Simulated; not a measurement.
Species: At3+. Configuration: [Hg] 6p1 7f1 (not the ground configuration). All-electron calculation, scalar-relativistic Kohn-Sham, PBEsol, spin-polarised, spherical densities, point nucleus; open shells are filled with parallel spins first (spin-orbit coupling, left out, can overturn this in heavy ions). Program: a radial shooting solver on a logarithmic mesh with Libxc functionals.

Unscreened Slater integrals over Kohn-Sham orbitals (cm^-1). They are taken over the spin-up orbitals.

F0(7f,7f): 21191
F2(7f,7f): 10735
F4(7f,7f): 7522.9
F6(7f,7f): 5843.6
F0(7f,6p): 30100
F2(7f,6p): 5708.5
G2(7f,6p): 1359.5
G4(7f,6p): 1260.8
F0(7f,6s): 30893
G3(7f,6s): 2025.0
F0(7f,5d): 32639
F2(7f,5d): 4915.8
F4(7f,5d): 2725.2
G1(7f,5d): 4731.9
G3(7f,5d): 2976.2
G5(7f,5d): 2132.7
F0(6p,6p): 90697
F2(6p,6p): 50174
F0(6p,6s): 98054
G1(6p,6s): 62396
F0(6p,5d): 109600
F2(6p,5d): 37687
G1(6p,5d): 13419
G3(6p,5d): 12143
F0(6s,6s): 108700
F0(6s,5d): 127260
G2(6s,5d): 25473
F0(5d,5d): 177870
F2(5d,5d): 93939
F4(5d,5d): 63310

Derived for the open shells (J is the average intra-shell exchange parameter used in DFT+U). 6p: J = F2/5 = 10030 cm^-1. 7f: F4/F2 = 0.701, F6/F2 = 0.544, J = (286 F2 + 195 F4 + 250 F6)/6435 = 932.1 cm^-1.

The calculation behind this took 0.35 s of wall time on one thread (processor not recorded).
